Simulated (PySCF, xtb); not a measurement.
Ga(H)(OH)2(NH3) (GaH6NO2), SMILES N.[OH][GaH][OH] (of its parts, which are bonded in the computed structure), neutral, multiplicity 1. One conformer was computed; it need not be the lowest.

Harmonic wavenumbers (cm⁻¹) from GFN2-xTB (xtb 6.7.1) at its own minimum, in rising order: 55, 121, 170, 182, 211, 257, 305, 411, 413, 453, 465, 508, 558, 564, 612, 1196, 1466, 1478, 1853, 3332, 3386, 3404, 3723, 3728.

Q: What does TPSSh-D3(BJ)/def2-SVP (PySCF) give at its own minimum? (The exact figures need the calculation; the answer reports its results.)

A: 37, 150, 163, 170, 191, 249, 374, 519, 568, 636, 638, 654, 664, 776, 803, 1158, 1620, 1643, 1973, 3431, 3560, 3581, 3811, 3830. Paired by order, the mean absolute difference is 106 cm⁻¹ and the zero-point energies are 41.2 and 44.6 kcal/mol.
